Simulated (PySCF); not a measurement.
# Atomic charges by several schemes

Compound: In(AsMe3)H3, C3H12AsIn.
Structure used (PBE0-D3(BJ)/def2-SVP), in Å, numbered top down from 1:
```
atom  x, y, z in Å
In1    0.028    0.013   -2.790
As2   -0.011   -0.006    0.003
C3     0.711    1.575    0.871
C4    -1.742   -0.169    0.871
C5     0.994   -1.421    0.877
H6     0.660    1.484    1.966
H7     0.137    2.454    0.546
H8     1.756    1.708    0.560
H9    -2.379    0.672    0.562
H10   -2.219   -1.104    0.547
H11   -1.635   -0.168    1.966
H12    0.600   -2.394    0.552
H13    2.047   -1.353    0.569
H14    0.921   -1.339    1.971
H15    1.764   -0.012   -2.961
H16   -0.806    1.529   -3.010
H17   -0.854   -1.469   -3.041
```

Density: PBE0/pcSseg-1 (def2-TZVP on In) (PySCF); schemes: Mulliken and ESP-fitted. Geometry: PBE0-D3(BJ)/def2-SVP; no solvent, vibrations or thermal averaging. Atoms past krypton carry effective core potentials; spin–orbit coupling is left out. The calculation is non-relativistic apart from the core potentials, for arsenic too.

Problem. Atoms with like bonding are taken together and averaged. At which atom do the 2 schemes differ most?

Solution. At As2: from -0.098 (Mulliken) to +0.448 e (ESP-fitted), 0.546 e apart.

Problem. Which atoms carry the lowest charge in the Mulliken and ESP-fitted schemes?

Solution. All schemes agree: Mulliken C3/C4/C5 (-0.377); ESP-fitted C3/C4/C5 (-0.583).

Problem. Do the Mulliken and ESP-fitted schemes agree on where the charge is highest?

Solution. All schemes agree: Mulliken In1 (+0.280); ESP-fitted In1 (+0.484).

Problem. Tabulate the Mulliken and ESP-fitted charges.

Solution. In e; atoms taken as equivalent share a row and are averaged (×n: the atom named and its like, n in all):

| atom | environment | Mulliken | ESP-fitted |
| --- | --- | --- | --- |
| In1 | indium bonded to As and 3 H | +0.280 | +0.484 |
| As2 | arsenic bonded to 3 C and In | -0.098 | +0.448 |
| C3/C4/C5 | carbon bonded to As and 3 H | -0.377 | -0.583 |
| H6 (×9) | hydrogen on C3 | +0.153 | +0.177 |
| H15/H16/H17 | hydrogen on In1 | -0.144 | -0.259 |

Mean size of the charges over all atoms: ESP-fitted 0.297 e, Mulliken 0.195 e. Each set sums to the total charge, 0, to within 0.001 e. The Mulliken scheme counts on each atom the diagonal of the density matrix times the overlap matrix over that atom's basis functions. The ESP scheme is a least-squares fit of atom-centred charges to the potential on four shells outside the van der Waals surface, with the total charge fixed.

Some averages cover members that differ in this geometry: C3/C4/C5, ESP-fitted -0.609 to -0.550; H6 (×9), ESP-fitted +0.163 to +0.193 e.

Problem. Sum the charges by element, for elements with more than one atom.

Solution. 
```json
{"element": "C", "atoms": "3", "Mulliken": "-1.131", "ESP-fitted": "-1.750"}
{"element": "H", "atoms": "12", "Mulliken": "+0.949", "ESP-fitted": "+0.818"}
```

Problem. How many electrons does the Mulliken scheme count on C5?

Solution. Its own charge is -0.377 e, so Z − q = 6.377.

Cost: the PBE0/pcSseg-1 In:def2-TZVP NMR shielding run behind this (17 atoms in its input) took 39 s (wall time) on one thread of Arm Neoverse V1, with a peak memory of 1.2 GiB. The host was shared with other jobs.
